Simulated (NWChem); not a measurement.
```tsv
	SMILES	formula	geometry optimised at
A	CB	CH5B	PBE0/def2-SVP
B	C[S][Be][I]	CH3BeIS	PBE0/def2-SVP
C	[CH3][AlH2]	CH5Al	PBE0/def2-SVP
D	C[S][Be][F]	CH3BeFS	PBE0/def2-SVP
```

### Question
Rank by static isotropic polarisability, lowest first, as NWChem gives it at CAM-B3LYP/def2-SVPD; def2 core potentials past Kr. Flexible species stand in one conformer each, which need not be the lowest.

### Answer
A (29.8 bohr³), C (43.3 bohr³), D (47.5 bohr³), B (84.9 bohr³)
